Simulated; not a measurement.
System: ethoxy(difluoro)borane, C2H5BF2O (charge 0, singlet). SMILES: CCOB(F)F

Atoms: C1, C2, O3, B4, F5, F6, H7, H8, H9, H10, H11. Bonds: C1-C2, C1-H7, C1-H8, C1-H9, C2-O3, C2-H10, C2-H11, O3-B4, B4-F5, B4-F6.

Optimised bond lengths (Å) and angles (degrees) at several levels: HF/def2-TZVP with the program; SVWN5/def2-TZVP with the program; PBE/def2-TZVP with the program; r2SCAN/def2-TZVP with the program; B3LYP-D3(BJ)/def2-TZVP with the program; PBE0/def2-TZVP with the program; wB97X-V/def2-TZVP with the program.

| coordinate | HF/def2-TZVP | SVWN5/def2-TZVP | PBE/def2-TZVP | r2SCAN/def2-TZVP | B3LYP-D3(BJ)/def2-TZVP | PBE0/def2-TZVP | wB97X-V/def2-TZVP |
|---|---|---|---|---|---|---|---|
| C1-C2 | 1.514 | 1.497 | 1.517 | 1.511 | 1.514 | 1.509 | 1.516 |
| C1-H7 | 1.084 | 1.102 | 1.099 | 1.092 | 1.091 | 1.092 | 1.094 |
| C1-H8 | 1.085 | 1.102 | 1.100 | 1.093 | 1.092 | 1.093 | 1.094 |
| C2-O3 | 1.415 | 1.421 | 1.445 | 1.440 | 1.438 | 1.426 | 1.435 |
| C2-H10 | 1.081 | 1.102 | 1.100 | 1.091 | 1.090 | 1.092 | 1.092 |
| O3-B4 | 1.325 | 1.337 | 1.350 | 1.342 | 1.339 | 1.338 | 1.343 |
| B4-F5 | 1.307 | 1.319 | 1.336 | 1.324 | 1.326 | 1.321 | 1.327 |
| B4-F6 | 1.314 | 1.329 | 1.344 | 1.333 | 1.335 | 1.329 | 1.336 |
| C2-C1-H7 | 110.9 | 110.7 | 111.1 | 110.8 | 110.9 | 111.0 | 110.8 |
| C2-C1-H8 | 109.9 | 110.5 | 109.9 | 110.0 | 110.0 | 110.0 | 110.0 |
| C2-C1-H9 | 110.6 | 110.7 | 110.8 | 110.6 | 110.6 | 110.7 | 110.5 |
| H7-C1-H8 | 108.3 | 107.9 | 108.1 | 108.1 | 108.1 | 108.1 | 108.2 |
| H7-C1-H9 | 108.5 | 108.5 | 108.5 | 108.7 | 108.6 | 108.5 | 108.7 |
